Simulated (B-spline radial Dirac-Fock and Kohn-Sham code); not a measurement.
# Photoelectron lines of Db⁺ at 3030 eV

System: Db⁺, configuration [Rn] 5f14 6d2 7s2 (predicted ground configuration).

Input file task.json (cfg lists n, l and occupation; rrms is the nuclear radius in fm):

```json
{"items": [{
  "Z": 105,
  "q": 1,
  "cfg": [[1, 0, 2], [2, 0, 2], [2, 1, 6], [3, 0, 2], [3, 1, 6], [3, 2, 10], [4, 0, 2], [4, 1, 6], [4, 2, 10], [4, 3, 14], [5, 0, 2], [5, 1, 6], [5, 2, 10], [5, 3, 14], [6, 0, 2], [6, 1, 6], [6, 2, 2], [7, 0, 2]],
  "A": 268,
  "rrms": 5.9599,
  "do": ["binding", "quiet", "photo", "scan"],
  "hv": [52.1, 58.4, 60, 156.0, 200, 400, 2140.0, 2860.0, 2984.4, 3030.0, 6020.0, 9251.7, 30600.0, 100000, 150000, 200000]
}]}
```

Run with: `python xray_run.py task.json out`

The computed values come from an atomic code on a B-spline grid: a relativistic central-field model (Hartree-Slater potential of the initial state, Latter tail, multipole expansion of the photon field, Dirac-Fock thresholds). The asymmetry parameter β is from the dipole term alone. Kinetic energies are from the vacuum level. Open shells are spread statistically over j, without multiplet splitting.

The last column is dσ/dΩ = σ/(4π) · [1 − (β/2) P₂(cos θ)] at θ = 0° from the beam of unpolarised light.

| subshell | electrons | binding (eV) | kinetic (eV) | σ (kb) | β | dσ/dΩ (kb/sr) |
| --- | --- | --- | --- | --- | --- | --- |
| N1 (4s) | 2 | 2371.4 | 658.6 | 11.3 | 1.06 | 0.423 |
| N2 (4p1/2) | 2 | 2150.2 | 879.8 | 10.0 | 0.84 | 0.460 |
| N3 (4p3/2) | 4 | 1648.9 | 1381.1 | 50.9 | 1.05 | 1.93 |
| N4 (4d3/2) | 4 | 1305.6 | 1724.4 | 70.4 | 0.92 | 3.04 |
| N5 (4d5/2) | 6 | 1219.4 | 1810.6 | 101 | 1.22 | 3.15 |
| N6 (4f5/2) | 6 | 766.4 | 2263.6 | 82.1 | 1.05 | 3.11 |
| N7 (4f7/2) | 8 | 742.5 | 2287.5 | 102 | 1.05 | 3.86 |
| O1 (5s) | 2 | 589.2 | 2440.8 | 4.20 | 1.31 | 0.116 |
| O2 (5p1/2) | 2 | 493.6 | 2536.4 | 4.04 | 1.45 | 0.0885 |
| O3 (5p3/2) | 4 | 360.7 | 2669.3 | 14.8 | 1.35 | 0.385 |
| O4 (5d3/2) | 4 | 220.3 | 2809.7 | 16.1 | 1.20 | 0.513 |
| O5 (5d5/2) | 6 | 200.6 | 2829.4 | 22.5 | 1.41 | 0.528 |
| O6 (5f5/2) | 6 | 39.62 | 2990.4 | 10.7 | 1.15 | 0.364 |
| O7 (5f7/2) | 8 | 36.38 | 2993.6 | 13.0 | 1.13 | 0.451 |
| P1 (6s) | 2 | 103.4 | 2926.6 | 0.962 | 1.35 | 0.0251 |
| P2 (6p1/2) | 2 | 70.55 | 2959.4 | 0.817 | 1.52 | 0.0155 |
| P3 (6p3/2) | 4 | 46.69 | 2983.3 | 2.42 | 1.40 | 0.0580 |
| P4 (6d3/2) | 0.8 | 14.68 | 3015.3 | 0.270 | 1.25 | 0.00809 |
| P5 (6d5/2) | 1.2 | 13.74 | 3016.3 | 0.348 | 1.44 | 0.00780 |
| Q1 (7s) | 2 | 14.96 | 3015.0 | 0.124 | 1.36 | 0.00316 |

Branching ratios of the spin-orbit partners (statistical value in brackets): 4p 5.08 (2.00), 4d 1.44 (1.50), 4f 1.24 (1.33), 5p 3.68 (2.00), 5d 1.40 (1.50), 5f 1.22 (1.33), 6p 2.96 (2.00), 6d 1.29 (1.50).
